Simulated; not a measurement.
Species: Bk52+. Configuration: [Kr] 4d9. All-electron calculation, Dirac Kohn-Sham, exchange-only PBE, spin-unpolarised, spherical densities, finite nucleus; open shells fill j = l - 1/2 first; Fermi nuclear charge, rms radius 5.82 fm (estimated from 0.836 A^(1/3) + 0.57 fm). Program: a radial shooting solver on a logarithmic mesh with Libxc functionals.

Spin-orbit splittings of the eigenvalues, e(l+1/2) - e(l-1/2), with zeta = 2 splitting/(2l+1) and mean radii in bohr:

\begin{tabular}{lrrrrr}
shell & occ. & splitting (eV) & zeta (eV) & <r> j=l-1/2 & <r> j=l+1/2 \\ \hline
2p & 6 & 4997 & 3331 & 0.04176 & 0.05269 \\
3p & 6 & 1189 & 792.6 & 0.1261 & 0.1450 \\
3d & 10 & 234.4 & 93.77 & 0.1246 & 0.1300 \\
4p & 6 & 378.6 & 252.4 & 0.2713 & 0.3005 \\
4d & 9 & 74.29 & 29.72 & 0.2882 & 0.2961 \\
\end{tabular}

Run time: the run behind this took 0.1 s (wall time) on one thread (processor not recorded).
